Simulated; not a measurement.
Ne4+, 6 electrons, occupied as [He] 2s2 2p2 (the NIST ground configuration).

Calculated with a radial shooting solver on a logarithmic mesh with Libxc functionals: scalar-relativistic Kohn-Sham, PBE, spin-polarised, spherical densities, finite nucleus; open shells are filled with parallel spins first; Fermi nuclear charge, rms radius 3.0055 fm.

Energy parts (eV):
part                     energy
total                 -3286.308
kinetic                3289.529
electron-nucleus      -7286.509
Hartree                 972.190
exchange-correlation   -261.518

Orbitals (lengths in bohr, moments of r in powers of bohr; r(max) is where P^2 peaks; r(90%) holds 90 % of the orbital's charge):
1s up: occ. 1; eigenvalue (eV) -953.2011; <r^2> 0.03357; <r> 0.1578; r(90%) 0.282; r(max) 0.1026
1s down: occ. 1; eigenvalue (eV) -950.4007; <r^2> 0.03337; <r> 0.1574; r(90%) 0.281; r(max) 0.1025
2s up: occ. 1; eigenvalue (eV) -133.5630; <r^2> 0.6795; <r> 0.7588; r(90%) 1.18; r(max) 0.6278
2s down: occ. 1; eigenvalue (eV) -127.0077; <r^2> 0.7044; <r> 0.7718; r(90%) 1.20; r(max) 0.6341
2p up: occ. 2; eigenvalue (eV) -111.9988; <r^2> 0.6034; <r> 0.7004; r(90%) 1.15; r(max) 0.5351
2p down: occ. 0; eigenvalue (eV) -104.9815; <r^2> 0.6363; <r> 0.7177; r(90%) 1.18; r(max) 0.5439

The highest occupied level is 2p up at -112.00 eV. For comparison, the ionisation energy in NIST's Atomic Spectra Database is 126.25 eV (measured). In exact Kohn-Sham theory the highest level is minus the ionisation energy, but local and semilocal functionals leave it too shallow, through self-interaction and a potential that decays too fast; potentials with the right tail come closer. The electron density at the nucleus is 662.6 e/bohr^3 (large components only). The spin density at the nucleus is -0.145 e/bohr^3 (1s -1.186, 2s 1.041). The density falls to 0.001 e/bohr^3 at r = 2.00 bohr. Spin moment in Bohr magnetons: 2.

Cost: the run behind this took 0.1 s of wall time on one thread (processor not recorded).
